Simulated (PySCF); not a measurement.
PySCF was given this input:
```python
from pyscf import gto, scf, solvent

mol = gto.M(
    atom='''
B    -0.35312927    0.17056946    0.66519594
H    -0.96352589   -0.23352411    1.59116942
Cl    0.95636370    1.32317402    1.12767853
Cl   -1.42130940    0.79026756   -0.67948679
C     1.25768868   -0.80448424   -1.07851363
O     0.42578588   -1.11486999    0.04386230
C    -0.45272630   -2.20141183   -0.24424866
H     0.65155146   -0.50770867   -1.93754606
H     1.90022948    0.02261953   -0.78029862
H     1.86073891   -1.68055737   -1.31812451
H     0.14099387   -3.05574433   -0.57149466
H    -1.17412025   -1.92158249   -1.01614148
H    -0.98220553   -2.45052042    0.67287216
''',
    basis='6-31g',
    verbose=4,
)

mf = scf.RHF(mol)
mf = mf.PCM()
mf.with_solvent.method = 'SS(V)PE'
mf.with_solvent.eps = 8.93
mf.kernel()
mf.analyze()
```

### Question
What HOMO energy does HF/6-31G, SS(V)PE(dichloromethane) (PySCF) give?

### Answer
-11.66 eV

### Question
What number of basis functions does HF/6-31G, SS(V)PE(dichloromethane) give?

### Answer
76

### Question
Give the nuclear repulsion energy at the level HF/6-31G, SS(V)PE(dichloromethane).

### Answer
376.6599 Eh

### Question
Give the dipole moment at the level HF/6-31G, SS(V)PE(dichloromethane).

### Answer
7.88 D

### Question
Give the HOMO-LUMO gap at the level HF/6-31G, SS(V)PE(dichloromethane).

### Answer
17.56 eV
